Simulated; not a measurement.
The numbers below are computed, except where a source is named.
Correlation energies from several functionals, in hartree. Species: Br2+ [Ar] 3d10 4s2 4p3; Mc [Rn] 5f14 6d10 7s2 7p3; Mn+ [Ar] 3d5 4s1. Level of theory: non-relativistic Kohn-Sham, exchange-only B88, spin-polarised, spherical densities, point nucleus (a radial shooting solver on a logarithmic mesh with Libxc functionals). Every spin shell is full or empty, so the densities are truly spherical. Functionals are evaluated on that one density, not self-consistently.

| functional | Br2+ | Mc | Mn+ |
|---|---|---|---|
| PW92 | -3.0365 | -12.515 | -1.9959 |
| PZ | -3.0306 | -12.532 | -1.9844 |
| PBE | -1.6077 | -7.6150 | -1.0124 |
| P86 | -1.8297 | -8.5129 | -1.1476 |
| PW91 | -1.7496 | -8.1333 | -1.1064 |
| OP (B88) | -1.5425 | -6.3036 | -0.99793 |
| SCAN | -1.6140 | -7.6669 | -1.0179 |
| Tao-Mo | -1.5363 | -7.4816 | -0.95343 |

Time and hardware: 3 timed runs behind this took 0.23 to 0.54 s of wall time each, on one thread (processor not recorded).
